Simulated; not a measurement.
Input (PBE0/def2-SVP):

Input:
```yaml
crystal:
  periodic: [false, false, false]
  atoms:
    - {symbol: Ga, position_ang: [-0.00000000, -0.00000000, -0.05278277]}
    - {symbol: H, position_ang: [0.00000000, 0.00000000, 1.63626580]}
basis:
  gaussian:
    orbitals: def2-SVP
hamiltonian:
  xc: {name: PBE0}
```

End of the output:

```
integrals: 0.01 GiB planned
372 factors; integrals over basis functions are off by at most 1.4e-3 eV
mean field: 0.08 GiB planned
mean field evaluation 1: about -52378.9724 eV, gradient 1.4e1 eV
mean field evaluation 2: about -52379.1841 eV, gradient 1.4e1 eV
mean field evaluation 4: about -52379.4854 eV, gradient 2.3e-1 eV
mean field evaluation 8: about -52379.4853 eV, gradient 2.3e-3 eV
mean field -52379.48525293 eV, -1924.9105789549 hartree, gradient 1.1e-5 eV, S^2 0.000000; 0 other end points of the search recorded, 0 dependent functions left out
reference -52379.48527277 eV, -1924.9105796841 hartree; 16, 16 occupied and 21, 21 virtual orbitals, 372 factors
Total energy: -52379.48527277 eV, -1924.9105796841 hartree
```
